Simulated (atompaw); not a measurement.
Pseudopotential generation for Pu (Z = 94): PAW (atompaw), PBE, scalar-relativistic.

Input for atompaw 4.2.0.5:

```
Pu 94
GGA-PBE scalarrelativistic loggrid 2001 logderivrange -6 5 276
7 7 6 5 0 0
7 1 0
6 2 0
5 3 6
0 0 0
c
c
c
c
c
v
v
c
c
c
c
v
v
c
c
c
v
c
v
3
3.00 2.85 2.50 2.35
n
n
y
0.5
n
y
0.8
n
modrrkj vanderbiltortho sinc
4 0 troulliermartins
1.80
3.00
3.00
3.00
3.00
3.00
3.00
1.05
PWSCFOUT
UPFDX 0.0125d0 UPFXMIN -7.d0 UPFZMESH 94.d0
END
```

Command:

```bash
atompaw < Pu.input > Pu.log
```

The program printed (summary file):

```
[... start of the log left out ...]
         rc =    3.0127401460094938
        irc =         1529
   rc_shape =    2.8697280898626132
    rc_vloc =    2.5148517245043078
    rc_core =    2.3624181313475194
   Vloc: Norm-conserving Troullier-Martins with l= 4;e=   0.0000E+00
   Projector type: modified RKKJ projectors + Vanderbilt ortho.
   Sinc^2 compensation charge shape zeroed at   2.8697E+00

 Number of basis functions     8
 No.   n  nodes  l      Energy         Cp coeff         Occ
  1    6    5    0   -0.3602523E+01 -0.7713301E+00  0.2000000E+01
  2    7    6    0   -0.2831331E+00 -0.1225787E+02  0.2000000E+01
  3    6    4    1   -0.1644995E+01  0.2937434E+02  0.6000000E+01
  4    7    5    1   -0.7072947E-01  0.3442254E+03  0.0000000E+00
  5    6    3    2   -0.9674386E-01 -0.1400260E+01  0.0000000E+00
  6  999    4    2    0.5000000E+00  0.2697962E-01  0.0000000E+00
  7    5    1    3   -0.1449607E+00  0.4796931E+01  0.6000000E+01
  8  999    2    3    0.8000000E+00  0.2267750E-01  0.0000000E+00

 Eigenvalues of overlap operator (in the basis of projectors):
    1       -3.53427323E-02
    2        3.99635476E-01
    3        4.04506365E-01
    4        5.64482419E+00
    5        7.42590732E+00
    6        3.14271226E+01
    7        3.40336591E+02
    8        5.22561686E+04

The overlap operator has at least one negative eigenvalue!
It might be not positive definite...
Program is stopping.
This probably means that your projectors are too similar
or that your PAW basis is incomplete.
Advice: try to change your input parameters (f.i. : reference energies).
```

The run stopped because the overlap operator built from these waves and projectors is not positive definite.

The run took about 15 s on one core of a shared server CPU.
